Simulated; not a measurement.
Kinetic energies: the exact non-interacting value of the Kohn-Sham orbitals and orbital-free approximations, as 100 (|E| - |E exact|)/|E exact|, negative where the magnitude is too small. Species: Si3+ [Ne] 3s1; Tc33+ [Ne]. Method: non-relativistic Kohn-Sham, PBE, spin-polarised, spherical densities, point nucleus; computed with a radial shooting solver on a logarithmic mesh with Libxc functionals. Every spin shell is full or empty, so the densities are truly spherical. Functionals are evaluated on that one density, not self-consistently.

functional,Si3+,Tc33+
exact (hartree),286.738,3335.76
Thomas-Fermi,-7.54,-6.11
TF + vW/5,+5.23,+5.16
LC94,+0.20,+0.79
APBEK,+0.33,+0.86
revAPBEK,+0.73,+1.18
Perdew 92,-0.43,+0.16
LKT,+32.75,+28.98
DePristo-Kress,+0.12,+0.83

Run times: of two timed runs behind this, the shorter took 0.14 s of wall time and the longer 0.18 s, on one thread (processor not recorded).
